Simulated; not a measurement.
Species: Th75+. Configuration: [Ne] 3s2 3p3 (the NIST ground configuration).

All-electron calculation, scalar-relativistic Kohn-Sham, PBE, spin-polarised, spherical densities, finite nucleus; open shells are filled with parallel spins first (spin-orbit coupling, left out, can overturn this in heavy ions); Fermi nuclear charge, rms radius 5.7848 fm. Program: a radial shooting solver on a logarithmic mesh with Libxc functionals.

Energy parts (eV):
| part | energy |
|---|---|
| total | -521199.05 |
| kinetic | 633855.17 |
| electron-nucleus | -1191030.57 |
| Hartree | 41655.51 |
| exchange-correlation | -5679.15 |

Orbitals (lengths in bohr, moments of r in powers of bohr; r(max) is where P^2 peaks):
orbital,occ.,eigenvalue (eV),r(max),<r>,<r^4>,<r^2>
1s up,1,-116798.0,0.008452,0.01410,2.197e-07,0.0002784
1s down,1,-116783.2,0.008452,0.01410,2.196e-07,0.0002783
2s up,1,-27001.07,0.04971,0.05867,0.00002900,0.004088
2s down,1,-26990.46,0.04972,0.05865,0.00002894,0.004085
2p up,3,-23720.19,0.04212,0.05416,0.00002532,0.003584
2p down,3,-23705.23,0.04214,0.05415,0.00002527,0.003582
3s up,1,-10849.76,0.1353,0.1428,0.0007983,0.02330
3s down,1,-10802.38,0.1353,0.1429,0.0008018,0.02334
3p up,3,-9901.809,0.1356,0.1435,0.0008613,0.02383
3p down,0,-9854.978,0.1356,0.1436,0.0008660,0.02388

The highest occupied level is 3p up at -9901.8 eV. Summed over all electrons, <r^2> = 0.1483 bohr^2, which gives a Langevin (diamagnetic) susceptibility term of -0.117 x 10^-6 cm^3/mol. The density falls to 0.001 e/bohr^3 at r = 0.45 bohr. For comparison, the ionisation energy in NIST's Atomic Spectra Database is 9690 eV (theoretical). In exact Kohn-Sham theory the highest level is minus the ionisation energy, but local and semilocal functionals leave it too shallow, through self-interaction and a potential that decays too fast; potentials with the right tail come closer. The spin density at the nucleus is -309.4 e/bohr^3 (1s -477.3, 2s 70.0, 3s 97.9). Spin moment in Bohr magnetons: 3. The electron density at the nucleus is 5.715e+06 e/bohr^3 (large components only).

The run behind this took 0.11 s of wall time on one thread (processor not recorded).
